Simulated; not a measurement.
The numbers below are computed, except where a source is named.
Species: Tm XV. Configuration: [Kr] 4d10 4f9. Level of theory: Dirac Kohn-Sham, PBE, spin-unpolarised, spherical densities, finite nucleus; open shells fill j = l - 1/2 first; Fermi nuclear charge, rms radius 5.2256 fm (a radial shooting solver on a logarithmic mesh with Libxc functionals).

X-ray form factor f0, the Fourier transform of the density (f0(0) = 55):

| sin(theta)/lambda (1/angstrom) | f0 (electrons) |
|---|---|
| 0.05 | 54.801 |
| 0.1 | 54.210 |
| 0.15 | 53.250 |
| 0.2 | 51.956 |
| 0.25 | 50.374 |
| 0.3 | 48.556 |
| 0.4 | 44.437 |
| 0.5 | 40.038 |
| 0.6 | 35.728 |
| 0.8 | 28.299 |
| 1 | 22.980 |
| 1.25 | 18.839 |
| 1.5 | 16.334 |
| 2 | 12.857 |

Timing: the calculation behind this took 0.14 s of wall time on one thread (processor not recorded).
